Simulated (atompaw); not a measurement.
## Pseudopotential generation for gallium (Ga): PAW (atompaw), LDA (PW92), scalar-relativistic.

Ga (Z = 31), PAW, made with atompaw 4.2.0.5 (LDA (PW92), scalar-relativistic). Core [Ar] 3d10, reference 4s1 4p0 (charge +2). Waves: 4s (bound): rc 2.60 bohr; 4s channel at -1.25 Ry: rc 1.70 bohr; 4p (bound, empty): rc 2.60 bohr; 4p channel at -0.65 Ry: rc 2.60 bohr; 4d channel at 0.05 Ry: rc 2.60 bohr; 4d channel at 0.8 Ry: rc 2.60 bohr. Local part: troulliermartins scheme with l = 3 at 0.5 Ry, radius 1.70 bohr. Core correction: smooth core density matched at 1.75 bohr. Augmentation charge: sinc compensation charge, radius 2.40 bohr; PAW radius 2.60 bohr; waves and projectors: custom rrkj gramschmidtortho.

All-electron outer shells of the reference configuration (LDA (PW92), scalar-relativistic, ld1.x):

```tsv
shell	level (eV)	outermost node (bohr)	outermost maximum (bohr)
4s	-26.47	0.80	1.78
4p	-18.03	0.86	2.10
```

Task: Is a potential produced?

Result: No. atompaw 4.2.0.5 stopped with "atompaw: The overlap operator has at least one negative eigenvalue!": the overlap operator built from these waves and projectors is not positive definite.

The atompaw run behind this lasted 1.7 s of wall time on one thread (processor not recorded). Command: `atompaw < Ga.input > Ga.log`.
